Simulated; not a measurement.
Si2+, configuration [Ne] 3s2 (the NIST ground configuration). Method: scalar-relativistic Kohn-Sham, TASK exchange with Perdew-Wang LDA correlation, spin-unpolarised, spherical densities, finite nucleus; meta-GGA in the generalised Kohn-Sham scheme; Fermi nuclear charge, rms radius 3.1224 fm; computed with a radial shooting solver on a logarithmic mesh with Libxc functionals.

Unscreened Slater integrals over Kohn-Sham orbitals (cm^-1).

\begin{tabular}{lr}
integral & value \\ \hline
F0(3s,3s) & 99057 \\
F0(3s,2p) & 130530 \\
G1(3s,2p) & 8961.7 \\
F0(3s,2s) & 129750 \\
G0(3s,2s) & 7168.9 \\
F0(3s,1s) & 141550 \\
G0(3s,1s) & 3518.1 \\
F0(2p,2p) & 378390 \\
F2(2p,2p) & 173930 \\
F0(2p,2s) & 362340 \\
G1(2p,2s) & 216290 \\
F0(2p,1s) & 532940 \\
G1(2p,1s) & 72341 \\
F0(2s,2s) & 351930 \\
F0(2s,1s) & 498360 \\
G0(2s,1s) & 40643 \\
F0(1s,1s) & 1853300 \\
\end{tabular}

The run behind this took 0.43 s of wall time on one thread (processor not recorded).
